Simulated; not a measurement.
Reactions of CH7BOSSi, SMILES `BO[SiH2]SC`.

Computed with an electronic-structure code on PBE0-D4/def2-TZVP structures; ΔE is electronic, products minus reactants. CCSD(T)/CBS is the MP2 limit (def2-TZVPP, def2-QZVPP) plus CCSD(T) − MP2 in def2-TZVPP, frozen cores. This one scheme is used for every species. Functionals use def2-TZVPP. Elements past krypton have def2 core potentials. For In, Sb, Se outer-core shells are correlated without core-valence functions, which leaves a few kJ/mol of doubt a bond. Scalar relativity is left out up to krypton. One conformer a species, not always the lowest.

```json
{"reaction": "`BO[SiH2]SC` + `C[NH][ZnH]` → `B[N](C)[ZnH]` + `CS[SiH2]O`", "r2SCAN-D4 (kcal/mol)": "-7.7", "PBE-D4 (kcal/mol)": "-8.3", "CCSD(T)/CBS(def2) (kcal/mol)": "-7.1"}
{"reaction": "`BO[SiH2]SC` + `OB1CO1` → `BOB1CO1` + `CS[SiH2]O`", "r2SCAN-D4 (kcal/mol)": "4.4", "PBE-D4 (kcal/mol)": "4.9", "CCSD(T)/CBS(def2) (kcal/mol)": "3.9"}
{"reaction": "`BO[SiH2]SC` + `[CH3][In]([NH2])[OH]` → `C[O][In]([CH3])[NH2]` + `BO[SiH2]S`", "r2SCAN-D4 (kcal/mol)": "11.2", "PBE-D4 (kcal/mol)": "11.7", "CCSD(T)/CBS(def2) (kcal/mol)": "11.9"}
{"reaction": "`BO[SiH2]SC` + `OBF` → `BOBF` + `CS[SiH2]O`", "r2SCAN-D4 (kcal/mol)": "5.1", "PBE-D4 (kcal/mol)": "5.8", "CCSD(T)/CBS(def2) (kcal/mol)": "4.8"}
{"reaction": "`BO[SiH2]SC` + H₂Se → `CS[SiH2][SeH]` + `BO`", "r2SCAN-D4 (kcal/mol)": "5.2", "PBE-D4 (kcal/mol)": "2.3", "CCSD(T)/CBS(def2) (kcal/mol)": "5.5"}
{"reaction": "`BO[SiH2]SC` + `BNC` → `BN(B)C` + `CS[SiH2]O`", "r2SCAN-D4 (kcal/mol)": "9.6", "PBE-D4 (kcal/mol)": "9.6", "CCSD(T)/CBS(def2) (kcal/mol)": "8.6"}
{"reaction": "`BO[SiH2]SC` + `[SiH3][SbH2]` → `[BH2][SbH][SiH3]` + `CS[SiH2]O`", "r2SCAN-D4 (kcal/mol)": "28.1", "PBE-D4 (kcal/mol)": "26.8", "CCSD(T)/CBS(def2) (kcal/mol)": "27.2"}
{"reaction": "`BO[SiH2]SC` + `[SiH3]S` → `BO[SiH2]S[SiH3]` + CH₃SH", "r2SCAN-D4 (kcal/mol)": "-1.6", "PBE-D4 (kcal/mol)": "-1.4", "CCSD(T)/CBS(def2) (kcal/mol)": "-1.8"}
{"reaction": "`BO[SiH2]SC` + `NB(Cl)Cl` → `CNB(Cl)Cl` + `BO[SiH2]S`", "r2SCAN-D4 (kcal/mol)": "4.7", "PBE-D4 (kcal/mol)": "4.7", "CCSD(T)/CBS(def2) (kcal/mol)": "4.3"}
{"reaction": "`BO[SiH2]SC` + CH₃OH → `CO[SiH2]SC` + `BO`", "r2SCAN-D4 (kcal/mol)": "-3.5", "PBE-D4 (kcal/mol)": "-3.8", "CCSD(T)/CBS(def2) (kcal/mol)": "-2.9"}
```

Largest T1 diagnostic: 0.016, for `B[N](C)[ZnH]`.

Wall-clock times of runs on species here (3 to 13 atoms): PBE-D4/def2-TZVPP single point (25 runs), 0.4 to 10 s each on 2 to 4 threads, plus one NVIDIA H100 GPU for 2 of the runs; r2SCAN-D4/def2-TZVPP single point (25 runs), 0.65 to 15 s each on 2 to 4 threads, plus one NVIDIA H100 GPU for 2 of the runs; CCSD(T)/def2-TZVPP single point (23 runs), 1.4 s to 5.4 min each on 2 to 4 threads, plus one NVIDIA H100 GPU for 4 of the runs; PBE0-D4/def2-TZVP vibrational analysis (21 runs), 4.5 s to 3 min each on 2 to 4 threads, plus one NVIDIA H100 GPU for 2 of the runs. They ran on various AMD EPYC, Arm Neoverse and Intel Xeon processors (where recorded). Some hosts and some GPUs were shared with other jobs. The program was a development build.
